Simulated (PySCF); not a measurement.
Simulated Ti 2p region for cis-Ti(NHMe2)2F4, `C[NH](C)->[Ti]([F])([F])([F])([F])<-[NH](C)C`, binding energy against the vacuum level.

Every computed line was given a Gaussian of 0.4 eV full width at half maximum and an area set by the number of equivalent atoms (split 2:1 within a doublet); the highest printed point is 100. Method used: PySCF, delta-SCF UKS SCAN, pcX-2 on the ionised atom (unc-x2c-TZVPall on a metal), pcseg-1 elsewhere, spin-free X2C.

```
binding energy (eV)  intensity
              463.6          0
              463.8         11
              464.0         67
              464.2        100
              464.4         37
              464.6          3
              464.8          0
              465.0          0
              465.2          0
              465.4          0
              465.6          0
              465.8          0
              466.0          0
              466.2          0
              466.4          0
              466.6          0
              466.8          0
              467.0          0
              467.2          0
              467.4          0
              467.6          0
              467.8          0
              468.0          0
              468.2          0
              468.4          0
              468.6          0
              468.8          0
              469.0          0
              469.2          0
              469.4          1
              469.6         14
              469.8         47
              470.0         39
              470.2          8
              470.4          0
```

Count the maxima, the lines and the sites behind this envelope.

The curve has 2 maxima (at 464.2 and 469.9 eV). Under it lie 2 lines from 1 inequivalent titanium site, drawn as a 2p3/2, 2p1/2 pair.

Decompose the envelope and assign each component. Bonds: Ti1–N2, Ti1–F12, Ti1–N13, Ti1–F23, Ti1–F24, Ti1–F25, N2–C3, N2–C4, N13–C14, N13–C15. Hydrogens: H5 on N2; H6, H7, H8 on C3; H9, H10, H11 on C4; H16 on N13; H17, H18, H19 on C14; H20, H21, H22 on C15.

| position (eV) | relative area | line | atoms | environment |
| --- | --- | --- | --- | --- |
| 464.16 | 0.67 | Ti 2p3/2 | Ti1 | titanium bonded to 4 F and 2 N |
| 469.87 | 0.33 | Ti 2p1/2 | Ti1 | titanium bonded to 4 F and 2 N |

Shake-up satellites, vibrational structure and lifetime widths aren't simulated. The 2p values aren't plain energy differences: one relaxed spin-free 2p hole is combined with a matrix within the shell (ground-state 2p orbital-energy differences and spin–orbit coupling). 2p3/2, the mean of its two sublevels, lies a third of the splitting below the shell's mean and 2p1/2 two thirds above it; the statistical areas are 2:1. 2p1/2 minus 2p3/2 (ligand field included): Ti 5.71 eV. Satellites of the metal's 2p lines aren't described. Geometry: PBE0-D3(BJ)/def2-SVP; no solvent, vibrations or thermal averaging. Metal 2p energies of this one-determinant scheme are less reliable than its 1s energies.

The PySCF run behind this (25 atoms in its input) needed 80 s of wall time on 2 threads of AMD EPYC 9R45, with a peak memory of 1.6 GiB. The host was shared with other jobs.
